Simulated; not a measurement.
Effect of the nuclear size on the thorium ion Th2+, [Rn] 5f1 6d1. Calculated with a radial shooting solver on a logarithmic mesh with Libxc functionals: Dirac Kohn-Sham, exchange-only LDA, spin-unpolarised, spherical densities, finite nucleus; open shells are shared between the two j in proportion to 2j + 1; Fermi nuclear charge, rms radius 5.7848 fm. The rms radius is varied about that value; shifts are against it.

rms radius (fm) = 4.9055: total energy shift (eV) -85.1; density at nucleus (e/bohr^3) 5.675e+06; 1s1/2 shift (meV) -33200; 2s1/2 shift (meV) -5470; 6s1/2 shift (meV) -16.1; 6p1/2 shift (meV) -0.206; 7s1/2 (empty) shift (meV) -2.75; 5f7/2 shift (meV) 1.37; 7p1/2 (empty) shift (meV) -0.155
rms radius (fm) = 5.5823: total energy shift (eV) -20.2; density at nucleus (e/bohr^3) 5.294e+06; 1s1/2 shift (meV) -7860; 2s1/2 shift (meV) -1300; 6s1/2 shift (meV) -3.83; 6p1/2 shift (meV) -0.049; 7s1/2 (empty) shift (meV) -0.651; 5f7/2 shift (meV) 0.326; 7p1/2 (empty) shift (meV) -0.037
rms radius (fm) = 5.7848: total energy shift (eV) 0; density at nucleus (e/bohr^3) 5.194e+06; 1s1/2 shift (meV) 0.000; 2s1/2 shift (meV) 0.000; 6s1/2 shift (meV) 0.000; 6p1/2 shift (meV) 0.000; 7s1/2 (empty) shift (meV) 0.000; 5f7/2 shift (meV) 0.000; 7p1/2 (empty) shift (meV) 0.000
rms radius (fm) = 6.3112: total energy shift (eV) 54.0; density at nucleus (e/bohr^3) 4.956e+06; 1s1/2 shift (meV) 21000; 2s1/2 shift (meV) 3470; 6s1/2 shift (meV) 10.2; 6p1/2 shift (meV) 0.134; 7s1/2 (empty) shift (meV) 1.74; 5f7/2 shift (meV) -0.872; 7p1/2 (empty) shift (meV) 0.099
rms radius (fm) = 6.5657: total energy shift (eV) 80.9; density at nucleus (e/bohr^3) 4.852e+06; 1s1/2 shift (meV) 31500; 2s1/2 shift (meV) 5190; 6s1/2 shift (meV) 15.3; 6p1/2 shift (meV) 0.201; 7s1/2 (empty) shift (meV) 2.61; 5f7/2 shift (meV) -1.31; 7p1/2 (empty) shift (meV) 0.148

Slopes of the eigenvalues against <r^2> in GHz/fm^2, as finite differences over the two radii next to the reference (eigenvalue slopes, not the field-shift constants of lines): 1s1/2 806000, 2s1/2 133000, 6s1/2 392, 6p1/2 5.11, 7s1/2 (empty) 66.7, 5f7/2 -33.4, 7p1/2 (empty) 3.79.

Run times: 5 timed runs behind this took 0.19 to 0.21 s of wall time each (median 0.19 s), on one thread (processor not recorded).
